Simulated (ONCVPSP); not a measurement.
# Building the ONCV potential for francium (Fr) (PW91, fully relativistic).

```json
{
 "Element": "Fr",
 "Generator": "ONCVPSP 4.0.1",
 "Type": "optimised norm-conserving Vanderbilt (ONCV)",
 "Functional": "PW91",
 "Relativity": "fully relativistic",
 "Frozen core": "[Xe] 4f14 5d10",
 "Valence charge": "9",
 "Reference configuration": "6s2 6p6 7s0.5 7p0.5",
 "Partial waves": "6s+7s: rc 2.70 bohr, ncon 4, nbas 7, qcut 5.4 1/bohr, 2 projectors; 6p+7p: rc 3.35 bohr, ncon 4, nbas 7, qcut 5 1/bohr, 2 projectors; d scattering state at 0.32 Ha: rc 3.35 bohr, ncon 4, nbas 6, qcut 3.1 1/bohr, 3 projectors, debl 1 Ha",
 "Local potential": "polynomial inside 2.30 bohr (lpopt 3, dvloc0 0 Ha)",
 "Core correction": "polynomial model core, fcfact 0.2"
}
```

Open shells are filled in proportion to 2j + 1.

In the d channel the program set the typed energies aside and used 0.050, 1.050, 2.050 Ha (j = l + 1/2; the other j can differ).

- Cutoffs needed: 8.3 Ha and 10 Ha (the cutoffs (Ha) at which the residual kinetic energy of the hardest occupied pseudo-wave falls to 1 and 0.1 mHa per electron)
- Ghost test: no bound ghost flagged; GHOST(+) flagged for s at 161.6 eV
- Largest excitation error: -44 meV (all-electron minus pseudo) for 6s1 6p6 7s1 7p0, out of 4 test configurations
- rms error of d²Exc/dni dnj: 5.20 mHa without and 1.66 mHa with the model core

The ONCVPSP run behind this needed 8.6 s (wall time) on one thread (processor not recorded).
